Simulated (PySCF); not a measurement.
C$_{4}$H$_{7}$, charge -1, singlet, at a GFN2-xTB geometry (in this run its highest filled SCF level lies above zero, so its values depend strongly on the basis, on diffuse functions most of all); PySCF with CCSD/3-21G.

Starting point, a job that works:

PySCF was given this input:
```python
from pyscf import gto, scf, cc

mol = gto.M(
    atom='''
C    -0.190241    0.130603    1.423309
C    -0.004990    0.116648    0.059086
H    -0.287449    1.056326    1.975773
H    -0.207554   -0.779681    2.011697
C     0.086767    1.204930   -0.780612
H     0.177322    1.091179   -1.855013
H    -0.032235    2.217556   -0.417331
C     0.103564   -1.248710   -0.600348
H     0.366004   -2.021010    0.126191
H    -0.848143   -1.536620   -1.061734
H     0.861453   -1.248571   -1.388200
''',
    basis='3-21g',
    charge=-1,
    spin=0,
    verbose=4,
)

mf = scf.RHF(mol)
mf.kernel()

mycc = cc.CCSD(mf)
mycc.kernel()
print('E(CCSD) = %.10f' % mycc.e_tot)
```

It converges to -154.97291 Eh.

Edit:
```diff
 mf = scf.RHF(mol)
+mf.max_cycles = 200
+mf.conv_tol = 1e-2
 mf.kernel()
```

**Question.** Predict the outcome of the edited job.

**Answer.** mf.max_cycles is no attribute (max_cycle is), and conv_tol is loose. The run ends without an error and gives nearly the same energy, -5.2 µEh from the correct input's -154.97291 Eh.

Edit:
```diff
     basis='3-21g',
-    charge=-1,
     spin=0,
```

**Question.** What does the program do after this edit?

**Answer.** The charge was left out. The program stops before any SCF cycle: `RuntimeError: Electron number 31 and spin 0 are not consistent`.

Edit:
```diff
     atom='''
-C    -0.190241    0.130603    1.423309
-C    -0.004990    0.116648    0.059086
-H    -0.287449    1.056326    1.975773
-H    -0.207554   -0.779681    2.011697
-C     0.086767    1.204930   -0.780612
-H     0.177322    1.091179   -1.855013
-H    -0.032235    2.217556   -0.417331
-C     0.103564   -1.248710   -0.600348
-H     0.366004   -2.021010    0.126191
-H    -0.848143   -1.536620   -1.061734
-H     0.861453   -1.248571   -1.388200
+C    -0.35950305    0.24680347    2.68966473
+C    -0.00942909    0.22043283    0.11165653
+H    -0.54320079    1.99616691    3.73367001
+H    -0.39221965   -1.47338306    3.80155715
+C     0.16396579    2.27698683   -1.47514253
+H     0.33509089    2.06203039   -3.50546696
+H    -0.06091500    4.19057422   -0.78864088
+C     0.19570712   -2.35972040   -1.13449241
+H     0.69164706   -3.81915549    0.23846720
+H    -1.60275787   -2.90379166   -2.00638735
+H     1.62791045   -2.35945771   -2.62331728
 ''',
```

**Question.** What happens when this is run?

**Answer.** Coordinates in bohr were typed where the program reads ångström. The run ends without an error, but with the wrong result: -153.75413 Eh against -154.97291 Eh for the correct input (764.8 kcal/mol). Signs: nuclear repulsion 59.72 Eh in place of 112.85 Eh.

Edit:
```diff
     charge=-1,
-    spin=0,
+    spin=2,
 )
-mf = scf.RHF(mol)
+mf = scf.UHF(mol)
 mf.kernel()
```

**Question.** Predict the outcome of the edited job.

**Answer.** The spin was typed as 2, another state of the same parity. The run ends without an error, but with the wrong result: -154.84436 Eh against -154.97291 Eh for the correct input (80.7 kcal/mol). Signs: electrons (alpha, beta) 17, 15 in place of 16, 16; <S^2> 2.02 in place of 0.00.
